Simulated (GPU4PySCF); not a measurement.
Ga2(mu-OMe)2(Me)4 (C6H18Ga2O2), SMILES C[O][Ga]([CH3])[CH3].C[O][Ga]([CH3])[CH3] (of the two monomers; the molecule is their bridged dimer), neutral, multiplicity 1. Atoms are numbered in the order given.

```xyz
28

Ga     1.4698    -0.0835     0.0460
Ga    -1.4668     0.0907    -0.0494
O      0.0831     1.2860    -0.1717
C      0.1308     2.4915     0.5715
H      1.0570     3.0284     0.3474
H     -0.7119     3.1314     0.2939
H      0.0872     2.3035     1.6495
C      2.2654     0.1431     1.8306
H      2.9330    -0.6884     2.0705
H      1.4858     0.1789     2.5956
H      2.8511     1.0640     1.8978
C      2.3476    -0.4089    -1.6840
H      2.8265    -1.3913    -1.7152
H      3.1202     0.3391    -1.8792
H      1.6192    -0.3592    -2.4973
O     -0.0801    -1.2787     0.1678
C     -0.1275    -2.4841    -0.5758
H     -1.0542    -3.0208    -0.3529
H     -0.0830    -2.2956    -1.6537
H      0.7147    -3.1243    -0.2979
C     -2.3453     0.4189     1.6798
H     -3.1218    -0.3255     1.8730
H     -2.8198     1.4036     1.7104
H     -1.6190     0.3657     2.4946
C     -2.2643    -0.1384    -1.8330
H     -2.8481    -1.0607    -1.8975
H     -1.4855    -0.1744    -2.5989
H     -2.9337     0.6912    -2.0739
```
Charge 0, spin multiplicity 1.

Geometry: ωB97X-D3(BJ)/def2-TZVP. The isomer is the one that the SMILES or the coordinates give; other isomers of the formula were not compared. Other conformers were not sampled.

Two levels are set side by side: PBE-D3(BJ)/def2-TZVP (GPU4PySCF) and ωB97X-D3(BJ)/def2-TZVP (GPU4PySCF). Each level has its own optimised geometry; the coordinates shown are those of the second. Frequencies come from the Hessian of GPU4PySCF at each geometry. Differences are taken from unrounded values.

```tsv
quantity	ωB97X-D3(BJ)
mean bond length (Å)	1.365
bond Ga1–O3 (Å)	1.961
bond Ga1–C8 (Å)	1.967
bond Ga1–C12 (Å)	1.967
bond Ga1–O16 (Å)	1.961
bond Ga2–O3 (Å)	1.961
bond Ga2–O16 (Å)	1.961
bond Ga2–C21 (Å)	1.967
bond Ga2–C25 (Å)	1.967
bond O3–C4 (Å)	1.417
bond O16–C17 (Å)	1.417
bond C4–H5 (Å)	1.094
bond C4–H6 (Å)	1.094
bond C4–H7 (Å)	1.095
bond C8–H9 (Å)	1.093
bond C8–H10 (Å)	1.093
bond C8–H11 (Å)	1.093
highest harmonic wavenumber (cm⁻¹)	3143
mean harmonic wavenumber (cm⁻¹)	1299
zero-point energy (kcal/mol)	144.81
```

Question: What does PBE-D3(BJ) give, and how far is it from ωB97X-D3(BJ)? (An estimate is asked for; the answer gives what the named calculation found.)

Answer: 
| quantity | PBE-D3(BJ) | PBE-D3(BJ) minus ωB97X-D3(BJ) |
|---|---|---|
| mean bond length (Å) | 1.377 | 0.011 |
| bond Ga1–O3 (Å) | 1.995 | 0.034 |
| bond Ga1–C8 (Å) | 1.980 | 0.013 |
| bond Ga1–C12 (Å) | 1.980 | 0.013 |
| bond Ga1–O16 (Å) | 1.995 | 0.034 |
| bond Ga2–O3 (Å) | 1.995 | 0.034 |
| bond Ga2–O16 (Å) | 1.995 | 0.034 |
| bond Ga2–C21 (Å) | 1.980 | 0.013 |
| bond Ga2–C25 (Å) | 1.980 | 0.013 |
| bond O3–C4 (Å) | 1.426 | 0.009 |
| bond O16–C17 (Å) | 1.426 | 0.009 |
| bond C4–H5 (Å) | 1.101 | 0.008 |
| bond C4–H6 (Å) | 1.101 | 0.008 |
| bond C4–H7 (Å) | 1.104 | 0.008 |
| bond C8–H9 (Å) | 1.099 | 0.006 |
| bond C8–H10 (Å) | 1.099 | 0.006 |
| bond C8–H11 (Å) | 1.099 | 0.006 |
| highest harmonic wavenumber (cm⁻¹) | 3062 | -81 |
| mean harmonic wavenumber (cm⁻¹) | 1249 | -49 |
| zero-point energy (kcal/mol) | 139.30 | -5.51 |

GGA bonds tend to be longer and softer than those of functionals with exact exchange. Differences between two approximate levels are no errors against the true value.
